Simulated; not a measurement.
Results at the PBE0-D4/def2-TZVP geometry: LUMO energy (B3LYP/def2-TZVPP) 0.21 eV; LUMO energy (ωB97M-V/def2-TZVPP) 2.09 eV; HOMO–LUMO gap (PBE/def2-TZVPP) 4.85 eV.

Each molecule was computed in one conformer, which needn't be the lowest.

**Question.** Which molecule gave them?
A. `O/C=C(\O)F`
B. `S=COC=S`
C. `C[SiH2][Al]([F])[Cl]`
D. `[CH3][Al]1[BH][O]1`

**Answer.** A. The others give `C[SiH2][Al]([F])[Cl]`: -1.65, 0.22, 4.75; `S=COC=S`: -3.08, -0.75, 2.14; `[CH3][Al]1[BH][O]1`: -1.45, 0.54, 2.76.

B3LYP here is the variant with VWN-RPA as its local correlation; programs differ in this.

Wall times of runs on species here: PBE0-D4/def2-TZVP vibrational analysis (3 runs), 89 s to 2.4 min each. They ran on 2 threads of various AMD EPYC and Arm Neoverse processors. Shared hosts; development build.
